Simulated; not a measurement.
C2H8AlN. Total charge 0; spin multiplicity 1. The bonds changed during the relaxation, so this is another structure than the one it started from.

```xyz
12

C     0.019    1.654    1.074
Al   -0.550    0.504   -0.407
C    -0.550   -1.437   -0.179
N     0.759   -0.961   -0.803
H     0.661    2.472    0.732
H    -0.843    2.116    1.567
H     0.566    1.099    1.842
H    -1.129    1.070   -1.778
H    -0.355   -1.914    0.779
H    -1.060   -2.131   -0.843
H     1.576   -1.164   -0.244
H     0.908   -1.307   -1.740
```

Q: List the harmonic frequencies (cm⁻¹, unscaled) at PBE0-D4/def2-TZVP. (Best estimate.)

A: The calculation gave: 92, 127, 158, 323, 407, 497, 556, 572, 648, 673, 711, 748, 897, 945, 953, 1091, 1219, 1285, 1442, 1445, 1449, 1608, 1891, 3032, 3108, 3112, 3115, 3184, 3547, 3641.

Q: Is this a minimum?

A: Yes, all 30 modes are real.

Q: Give the ideal-gas thermochemistry at 298.15 K and 1 bar (rigid rotor, harmonic oscillator; point group C1, symmetry number 1).

A: Zero-point energy 254.1 kJ/mol; H(298) − E = 274.6 kJ/mol; entropy 330.7 J/(mol·K), of which translation 162.4, rotation 105.8, vibration 62.5; G(298) − E = 176.0 kJ/mol. Modes under 100 cm⁻¹ are hindered rotations or soft bends, so the harmonic entropy is rough.

Q: And at 400, 500, 600, 800 and 1000 K?

A: 
| T (K) | H − E (kJ/mol) | S (J/mol/K) | G − E (kJ/mol) |
| --- | --- | --- | --- |
| 400 | 286.9 | 366.2 | 140.4 |
| 500 | 301.2 | 398.0 | 102.2 |
| 600 | 317.2 | 427.1 | 60.9 |
| 800 | 353.3 | 478.9 | -29.8 |
| 1000 | 393.5 | 523.7 | -130.1 |

Wall times of runs on this molecule (12 atoms): PBE0-D4/def2-TZVP relaxation, 48 s; PBE0-D4/def2-TZVP vibrational analysis, 3.3 min. They ran on 2 threads of Intel Xeon Platinum 8223CL. The hosts were shared, so the times are rough. The program was a development build.
